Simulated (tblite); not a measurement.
Parent: `[SiH3:1][CH2:2][CH2:3][c:4]1[n:5][cH:6][cH:7][o:8]1` with Si1–C2–C3–C4 -57°, C2–C3–C4–N5 -87°, C5H9NOSi.

Structures optimised with GFN2-xTB, isolated species. One conformer each, not checked by frequencies here.

```json
{"coordinate of the parent": "Si1–C2", "value": "1.906 Å"}
{"coordinate of the parent": "C2–C3", "value": "1.534 Å"}
{"coordinate of the parent": "C3–C4", "value": "1.482 Å"}
{"coordinate of the parent": "C4–N5", "value": "1.295 Å"}
{"coordinate of the parent": "N5–C6", "value": "1.366 Å"}
{"coordinate of the parent": "C6–C7", "value": "1.356 Å"}
{"coordinate of the parent": "C7–O8", "value": "1.352 Å"}
{"coordinate of the parent": "C4–O8", "value": "1.347 Å"}
{"coordinate of the parent": "Si1–C2–C3", "value": "113.3°"}
{"coordinate of the parent": "C2–C3–C4", "value": "110.5°"}
{"coordinate of the parent": "C3–C4–N5", "value": "127.3°"}
{"coordinate of the parent": "C3–C4–O8", "value": "119.4°"}
{"coordinate of the parent": "N5–C4–O8", "value": "113.3°"}
{"coordinate of the parent": "C4–N5–C6", "value": "105.3°"}
{"coordinate of the parent": "N5–C6–C7", "value": "108.6°"}
{"coordinate of the parent": "C6–C7–O8", "value": "107.9°"}
{"coordinate of the parent": "C4–O8–C7", "value": "105.0°"}
```

How does the shared frame change in `[CH3:1][CH2:2][CH2:3][c:4]1[n:5][cH:6][cH:7][o:8]1` with C1–C2–C3–C4 67°, C2–C3–C4–N5 -102°, C6H9NO? Atoms pair as C2 = C2, C3 = C3, C4 = C4, N5 = N5, C6 = C6, C7 = C7, O8 = O8 (parent first).

```json
{"parent": "C2–C3", "relative": "C2–C3", "value in the relative": "1.536 Å", "change": "+0.002"}
{"parent": "C3–C4", "relative": "C3–C4", "value in the relative": "1.484 Å", "change": "+0.002"}
{"parent": "C4–N5", "relative": "C4–N5", "value in the relative": "1.296 Å", "change": "+0.001"}
{"parent": "N5–C6", "relative": "N5–C6", "value in the relative": "1.366 Å", "change": "0.000"}
{"parent": "C6–C7", "relative": "C6–C7", "value in the relative": "1.357 Å", "change": "+0.001"}
{"parent": "C7–O8", "relative": "C7–O8", "value in the relative": "1.352 Å", "change": "0.000"}
{"parent": "C4–O8", "relative": "C4–O8", "value in the relative": "1.347 Å", "change": "0.000"}
{"parent": "C2–C3–C4", "relative": "C2–C3–C4", "value in the relative": "111.3°", "change": "+0.8"}
{"parent": "C3–C4–N5", "relative": "C3–C4–N5", "value in the relative": "127.2°", "change": "-0.1"}
{"parent": "C3–C4–O8", "relative": "C3–C4–O8", "value in the relative": "119.6°", "change": "+0.2"}
{"parent": "N5–C4–O8", "relative": "N5–C4–O8", "value in the relative": "113.2°", "change": "-0.1"}
{"parent": "C4–N5–C6", "relative": "C4–N5–C6", "value in the relative": "105.4°", "change": "+0.1"}
{"parent": "N5–C6–C7", "relative": "N5–C6–C7", "value in the relative": "108.5°", "change": "-0.1"}
{"parent": "C6–C7–O8", "relative": "C6–C7–O8", "value in the relative": "107.9°", "change": "0.0"}
{"parent": "C4–O8–C7", "relative": "C4–O8–C7", "value in the relative": "105.0°", "change": "0.0"}
```

No shared bond changes by more than 0.004 Å. Bonds of the relative outside the shared frame: C1–C2 1.523 Å. Point group C1 → C1.

How does the shared frame change in `[CH2:1]=[CH:2][c:3]1[cH:4][n:5][c:6]([CH2:7][CH2:8][SiH3:9])[o:10]1` with C1–C2–C3–C4 178°, N5–C6–C7–C8 -118°, C6–C7–C8–Si9 -58°, C7H11NOSi? Atoms pair as Si1 = Si9, C2 = C8, C3 = C7, C4 = C6, N5 = N5, C6 = C4, C7 = C3, O8 = O10 (parent first).

| parent | relative | value in the relative | change |
| --- | --- | --- | --- |
| Si1–C2 | Si9–C8 | 1.909 Å | +0.003 |
| C2–C3 | C8–C7 | 1.531 Å | -0.003 |
| C3–C4 | C7–C6 | 1.481 Å | -0.001 |
| C4–N5 | C6–N5 | 1.297 Å | +0.002 |
| N5–C6 | N5–C4 | 1.363 Å | -0.003 |
| C6–C7 | C4–C3 | 1.370 Å | +0.014 |
| C7–O8 | C3–O10 | 1.363 Å | +0.011 |
| C4–O8 | C6–O10 | 1.342 Å | -0.005 |
| Si1–C2–C3 | Si9–C8–C7 | 114.0° | +0.7 |
| C2–C3–C4 | C8–C7–C6 | 110.8° | +0.3 |
| C3–C4–N5 | C7–C6–N5 | 127.7° | +0.4 |
| C3–C4–O8 | C7–C6–O10 | 118.8° | -0.6 |
| N5–C4–O8 | N5–C6–O10 | 113.5° | +0.2 |
| C4–N5–C6 | C6–N5–C4 | 105.2° | -0.1 |
| N5–C6–C7 | N5–C4–C3 | 109.1° | +0.5 |
| C6–C7–O8 | C4–C3–O10 | 106.6° | -1.3 |
| C4–O8–C7 | C6–O10–C3 | 105.5° | +0.5 |

Of the parent's bonds, C6–C7 changes most (+0.014 Å). Bonds of the relative outside the shared frame: C1=C2 1.329, C2–C3 1.438 Å. Point group C1 → C1.

How does the shared frame change in `[SiH3:1][CH2:2][SiH2:3][CH2:4][CH2:5][c:6]1[n:7][cH:8][cH:9][o:10]1` with Si1–C2–Si3–C4 -174°, C2–Si3–C4–C5 -64°, Si3–C4–C5–C6 67°, C4–C5–C6–N7 -126°, C6H13NOSi2? Atoms pair as Si1 = Si3, C2 = C4, C3 = C5, C4 = C6, N5 = N7, C6 = C8, C7 = C9, O8 = O10 (parent first).

```csv
parent,relative,value in the relative,change
Si1–C2,Si3–C4,1.910 Å,+0.004
C2–C3,C4–C5,1.531 Å,-0.003
C3–C4,C5–C6,1.483 Å,+0.001
C4–N5,C6–N7,1.296 Å,+0.001
N5–C6,N7–C8,1.366 Å,0.000
C6–C7,C8–C9,1.356 Å,0.000
C7–O8,C9–O10,1.352 Å,0.000
C4–O8,C6–O10,1.346 Å,-0.001
Si1–C2–C3,Si3–C4–C5,114.2°,+0.9
C2–C3–C4,C4–C5–C6,111.9°,+1.4
C3–C4–N5,C5–C6–N7,126.8°,-0.5
C3–C4–O8,C5–C6–O10,120.0°,+0.6
N5–C4–O8,N7–C6–O10,113.2°,-0.1
C4–N5–C6,C6–N7–C8,105.4°,+0.1
N5–C6–C7,N7–C8–C9,108.5°,-0.1
C6–C7–O8,C8–C9–O10,107.9°,0.0
C4–O8–C7,C6–O10–C9,105.0°,0.0
```

Of the parent's bonds, Si1–C2 and C2–C3 change most and about equally (-0.003 to +0.004 Å). Bonds of the relative outside the shared frame: Si1–C2 1.897, C2–Si3 1.896 Å. Point group C1 → C1.

All values are computed, not measured.

Timing: 4 timed runs behind this (GFN2-xTB geometry optimisation; inputs of 17 to 23 atoms) took 0.4 to 1.7 s of wall time each, on one thread of various AMD EPYC and Arm Neoverse processors. The hosts were shared with other jobs.
